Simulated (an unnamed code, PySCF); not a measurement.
Al(H)2(NEtMe) (C3H10AlN), SMILES CC[N](C)[AlH2]. Atoms are numbered in the order given.

```xyz
15

Al    -0.0170    -1.5452    -1.0065
H     -1.1624    -2.4982    -0.4725
H      1.0621    -1.9423    -2.0944
N      0.0566     0.1110    -0.3350
C      1.0432     1.0940    -0.7497
C     -0.8776     0.5944     0.6763
C     -0.2627     0.8053     2.0627
H      1.7170     1.3993     0.0729
H      0.5605     2.0158    -1.1315
H      1.6760     0.6907    -1.5555
H     -1.3333     1.5461     0.3333
H     -1.7062    -0.1288     0.7623
H      0.5385     1.5606     2.0480
H     -1.0277     1.1484     2.7778
H      0.1667    -0.1361     2.4424
```
Charge 0, spin multiplicity 1.

Geometry optimised at B3LYP-D3(BJ)/def2-SVP. Other conformers were not sampled.

Two levels are set side by side: PBE-D3(BJ)/def2-SVP (unnamed code) and B3LYP-D3(BJ)/def2-SVP (unnamed code). Each level has its own optimised geometry; the coordinates shown are those of the second. Frequencies come from the Hessian of PySCF at each geometry. Differences are taken from unrounded values.

| quantity | B3LYP-D3(BJ) | PBE-D3(BJ) | PBE-D3(BJ) minus B3LYP-D3(BJ) |
|---|---|---|---|
| mean bond length (Å) | 1.302 | 1.310 | 0.008 |
| bond Al1–N4 (Å) | 1.789 | 1.802 | 0.013 |
| bond N4–C5 (Å) | 1.453 | 1.454 | 0.001 |
| bond N4–C6 (Å) | 1.459 | 1.461 | 0.002 |
| bond C6–C7 (Å) | 1.531 | 1.533 | 0.002 |
| bond Al1–H2 (Å) | 1.583 | 1.598 | 0.015 |
| bond Al1–H3 (Å) | 1.583 | 1.598 | 0.015 |
| bond C5–H8 (Å) | 1.106 | 1.115 | 0.008 |
| bond C5–H9 (Å) | 1.108 | 1.117 | 0.008 |
| bond C5–H10 (Å) | 1.101 | 1.109 | 0.008 |
| bond C6–H11 (Å) | 1.109 | 1.118 | 0.009 |
| bond C6–H12 (Å) | 1.103 | 1.112 | 0.008 |
| bond C7–H13 (Å) | 1.101 | 1.109 | 0.008 |
| bond C7–H14 (Å) | 1.102 | 1.109 | 0.007 |
| bond C7–H15 (Å) | 1.102 | 1.109 | 0.007 |
| highest harmonic wavenumber (cm⁻¹) | 3116 | 3063 | -53 |
| mean harmonic wavenumber (cm⁻¹) | 1393 | 1355 | -38 |
| zero-point energy (kcal/mol) | 77.69 | 75.55 | -2.14 |

GGA bonds tend to be longer and softer than those of functionals with exact exchange. Differences between two approximate levels are no errors against the true value.
